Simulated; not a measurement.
Consider the substitution at a C–O bond: `CC(C)[O][Ge][OH]` + `[OH][GaH][F]` → `CC(C)[O][GaH][F]` + `[OH][Ge][OH]`.

Gas-phase electronic energies from the program, PBE0-D4/def2-TZVP geometries. CCSD(T)/CBS is the MP2 limit (def2-TZVPP, def2-QZVPP) plus CCSD(T) − MP2 in def2-TZVPP, frozen cores. DFT in def2-TZVPP. B3LYP here is the variant with VWN-RPA as its local correlation; programs differ in this. For Ga, Ge outer-core shells are correlated without core-valence functions, which leaves a few kJ/mol of doubt a bond. Scalar relativity is left out up to krypton. Each species was taken in one conformer, which may not be the lowest.

```
             level  ΔE (kcal/mol)  difference from CCSD(T)/CBS
           PBE0-D4           -0.1                         -0.4
          B3LYP-D4           -0.6                         -0.9
           ωB97X-V           -0.5                         -0.8
           ωB97M-V           -0.6                         -0.9
            B2PLYP            0.0                         -0.3
               PBE            0.0                         -0.3
             B3LYP           -0.3                         -0.6
     HF/def2-TZVPP           -0.5                         -0.8
    MP2/def2-TZVPP            0.7                          0.4
SCS-MP2/def2-TZVPP            0.5                          0.2
   CCSD/def2-TZVPP            0.1                         -0.2
CCSD(T)/def2-TZVPP            0.3                          0.0
     HF/def2-QZVPP           -0.3                         -0.6
      HF/CBS(def2)           -0.2                         -0.5
     MP2/CBS(def2)            0.6                          0.3
    CCSD/CBS(def2)            0.1                         -0.2
       CCSD(T)/CBS            0.3                            0
```

Largest T1 diagnostic among the species: 0.015.

In def2-TZVPP, CCSD(T) changes the Hartree–Fock value by +0.8 kcal/mol (the triples alone add +0.2 kcal/mol) and MP2 changes it by +1.1 kcal/mol.

CCSD(T)/CBS has its own doubt, a few kJ/mol and more with outer-core shells, so smaller differences from it don't rank the levels.

Wall-clock times of runs on species here (5 to 14 atoms): PBE0-D4/def2-TZVPP single point (4 runs), 1.4 to 2.8 s each on 2 threads, plus one NVIDIA H100 GPU for 2 of the runs; B97M-V/def2-TZVPP single point (2 runs), 3.6 to 5.5 s each on 2 threads; MP2/def2-QZVPP single point (4 runs), 8 to 12 s each on 2 threads, plus one NVIDIA H100 GPU for 2 of the runs; PBE0-D4/def2-TZVP vibrational analysis (2 runs), 34 to 46 s each on 2 threads. The processor was AMD EPYC 7R13 (where recorded). Some hosts and some GPUs were shared, so the times are rough. The program was a development build.
